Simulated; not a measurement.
Coupled-cluster run, C2H4GeO, SMILES `OC#[C][GeH3]`.

```yaml
crystal:
  periodic: [false, false, false]
  atoms:
    - {symbol: O, position_ang: [2.647305, 0.986365, 0.035575]}
    - {symbol: C, position_ang: [1.433284, 0.525603, 0.013771]}
    - {symbol: C, position_ang: [0.329128, 0.041784, -0.043053]}
    - {symbol: Ge, position_ang: [-1.398759, -0.710242, -0.126472]}
    - {symbol: H, position_ang: [2.679121, 1.827666, 0.506730]}
    - {symbol: H, position_ang: [-2.403695, 0.288255, 0.465607]}
    - {symbol: H, position_ang: [-1.761422, -1.001178, -1.589588]}
    - {symbol: H, position_ang: [-1.432762, -2.015353, 0.681628]}
basis:
  gaussian: {orbitals: def2-SVP}
correlation: {method: ccsd_t}
```

```sh
$ dft run in.yaml --threads 2 --pin off --events-out ev --progress --plain --max-ram 4352MiB
```

Log, shortened:

```
Functional definition: HF
943 factors; integrals over basis functions are off by at most 1.2e-3 eV
mean field evaluation 1: about -60619.9848 eV, gradient 2.9e1 eV
mean field evaluation 2: about -60620.0563 eV, gradient 2.9e1 eV
mean field evaluation 4: about -60622.2963 eV, gradient 4.0e0 eV
mean field evaluation 8: about -60622.3496 eV, gradient 3.2e-1 eV
mean field -60622.35021539 eV, -2227.8302791108 hartree, gradient 1.1e-6 eV, S^2 0.000000; 0 other end points of the search recorded, 0 dependent functions left out
12 core orbitals not correlated: weight in the atoms' cores, before any rotation towards them, 1.000 or more for the frozen orbitals, at most 0.000 for the correlated occupied ones
reference -60622.35021539 eV, -2227.8302791108 hartree; 16, 16 occupied and 66, 66 virtual orbitals, 943 factors
second order -18.09210217 eV of doubles, -0.00000000 eV of singles
cycle   1  -17.96329217 eV  change    1.3e-1 eV  update   1.1e-1
cycle   2  -18.54597210 eV  change   -5.8e-1 eV  update   3.3e-2
cycle   3  -18.66410469 eV  change   -1.2e-1 eV  update   1.6e-2
cycle   4  -18.66204442 eV  change    2.1e-3 eV  update   4.4e-3
cycle   5  -18.66414899 eV  change   -2.1e-3 eV  update   1.7e-3
cycle   6  -18.66465597 eV  change   -5.1e-4 eV  update   4.5e-4
cycle   7  -18.66464303 eV  change    1.3e-5 eV  update   1.4e-4
cycle   8  -18.66468745 eV  change   -4.4e-5 eV  update   4.4e-5
cycle   9  -18.66470460 eV  change   -1.7e-5 eV  update   1.7e-5
perturbative correction -0.63156550 eV, -0.0232096040 hartree
Total energy: -60641.64648549 eV, -2228.5394039576 hartree
```

Hardware: 2 threads of an Arm Neoverse V2 on a shared host. Wall time 6 s, peak host memory 0.38 GiB.

The correlation energy is -19.296 eV, 3.3 % of it from (T); the T1 diagnostic reads 0.0121.
